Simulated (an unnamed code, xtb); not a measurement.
GFN2-xTB against PBE0-D3(BJ) for O2Si2, multiplicity 1. Each level is taken at its own relaxed geometries (xtb for GFN2-xTB; the unnamed code for the rest; where no basis is named, def2-TZVP; DFT functionals carry a dispersion term only where D3 is named).

The structure compared is the lowest at PBE0-D3(BJ) among those that both levels reach and that pass the checks made (modes over 15 cm⁻¹, clear bonding, no singlet with degenerate open orbitals and, where defined, T1 under 0.022 for singlets or 0.03 for open shells and <S²> within 0.1 of the pure value). Its geometry at PBE0-D3(BJ):

```xyz
4

Si     0.8297     0.0083    -0.8947
O     -0.8594    -0.0086    -0.7971
Si    -0.8297    -0.0083     0.8947
O      0.8594     0.0086     0.7971
```
Charge 0, spin multiplicity 1.

At GFN2-xTB another end (O=[Si]=[Si]=O; C2) lies 13.3 kcal/mol lower (xTB's electronic state there is unchecked); it is left out because the other level gives no like end that passes the checks.

| quantity | GFN2-xTB | PBE0-D3(BJ) | GFN2-xTB − PBE0-D3(BJ) |
|---|---|---|---|
| mean O–Si bond (Å) | 1.695 | 1.692 | +0.003 |
| highest mode (cm⁻¹) | 826 | 863 | -38 |
| harmonic zero-point energy (kcal/mol) | 4.71 | 5.49 | -0.77 |

From some starts the two end differently, for example:
- centred triangle, atoms in the order Si-O-Si-O: GFN2-xTB gives a twisted (dihedral 104°) chain O–Si–Si–O O=[Si]=[Si]=O (C2 minimum, after following an imaginary mode); PBE0-D3(BJ) gives planar, 4 bonds (1 O with 1 neighbour, 1 O with 2 neighbours, 1 Si with 2 neighbours, 1 Si with 3 neighbours) (Cs minimum, +52.8 kcal/mol above the structure compared).

The ab initio and DFT runs are restricted. Only some starts were tried; other isomers or loose complexes may lie lower. Modes are matched by rank, not by symmetry. 

PBE0-D3(BJ) is itself an approximate functional, so these are differences between two approximations. Differences are taken before rounding.
The multiplicity was held at 1; other spin states were not compared, and one may lie lower.
PBE0-D3(BJ): The run left the line of its start without a push: numerical noise or an electronic solution of lower symmetry bent it.
Bonds are judged by distance (1.2 times the sum of covalent radii, 1.32 for bridging hydrogen, 1.5 where pieces are held stiffly; atoms across a flat four-ring of two O, N, S or halogen bridges, and doubly bridged s-block atoms, are not joined).
